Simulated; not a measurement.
The bromine ion Br3+, 32 electrons, occupied as [Ar] 3d10 4s2 4p1 4f1 (not the ground configuration).

Calculated with a radial shooting solver on a logarithmic mesh with Libxc functionals: non-relativistic Kohn-Sham, PBEsol, spin-polarised, spherical densities, point nucleus; open shells are filled with parallel spins first.

Energy parts (eV):
part                       energy
total                  -69890.572
kinetic                 69847.767
electron-nucleus      -165736.633
Hartree                 28387.148
exchange-correlation    -2388.854

Orbitals (lengths in bohr, moments of r in powers of bohr):
| orbital | occ. | eigenvalue (eV) | <r> |
|---|---|---|---|
| 1s up | 1 | -13125.80 | 0.04371 |
| 1s down | 1 | -13125.71 | 0.04371 |
| 2s up | 1 | -1727.154 | 0.1938 |
| 2s down | 1 | -1727.104 | 0.1938 |
| 2p up | 3 | -1561.993 | 0.1672 |
| 2p down | 3 | -1561.908 | 0.1672 |
| 3s up | 1 | -275.3395 | 0.5623 |
| 3s down | 1 | -275.2177 | 0.5622 |
| 3p up | 3 | -217.5299 | 0.5681 |
| 3p down | 3 | -217.3882 | 0.5678 |
| 3d up | 5 | -114.3121 | 0.5839 |
| 3d down | 5 | -114.1227 | 0.5825 |
| 4s up | 1 | -59.3973 | 1.540 |
| 4s down | 1 | -57.7003 | 1.533 |
| 4p up | 1 | -45.5253 | 1.718 |
| 4p down | 0 | -43.7290 | 1.714 |
| 4f up | 1 | -12.3738 | 3.890 |

The highest occupied level is 4f up at -12.374 eV. The configuration is held as typed, so some empty levels lie below it. Summed over all electrons, <r^2> = 33.35 bohr^2, which gives a Langevin (diamagnetic) susceptibility term of -26.4 x 10^-6 cm^3/mol. The spin density at the nucleus is -0.7081 e/bohr^3 (1s -0.1124, 2s 0.0288, 3s -0.0196, 4s -0.6049), a Fermi contact field of -37.1 T. The density falls to 0.001 e/bohr^3 at r = 4.38 bohr. The electron density at the nucleus is 2.957e+04 e/bohr^3.

Timing: the calculation behind this took 0.16 s (wall time) on one thread (processor not recorded).
